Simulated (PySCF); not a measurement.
Positional isomers: propene cyano+silyl. Gas-phase values, no solvent. One relaxed conformer stands for each flexible species; it need not be the lowest. Strings in code marks are SMILES.

The four lowest singlet excitations (Tamm–Dancoff). The numbers are results of B3LYP-D3(BJ)/def2-TZVP (PySCF), not measurements. B3LYP has the VWN-RPA correlation part, as in Gaussian. Excitations are Tamm–Dancoff values on a coarser integration grid. The basis has no diffuse functions, so Rydberg states are missing or too high.

```
state  energy (eV)  wavelength (nm)  oscillator strength
-----  -----------  ---------------  -------------------
S1            5.70              217                0.001
S2            6.04              205                0.351
S3            6.60              188                0.000
S4            6.74              184                0.004
```

Problem. Name which member gives these states.
A. `C=C([SiH3])CC#N`
B. `C/C([SiH3])=C/C#N`
C. `C/C=C(\[SiH3])C#N`
D. `N#CC/C=C/[SiH3]`

Solution. C, `C/C=C(\[SiH3])C#N`
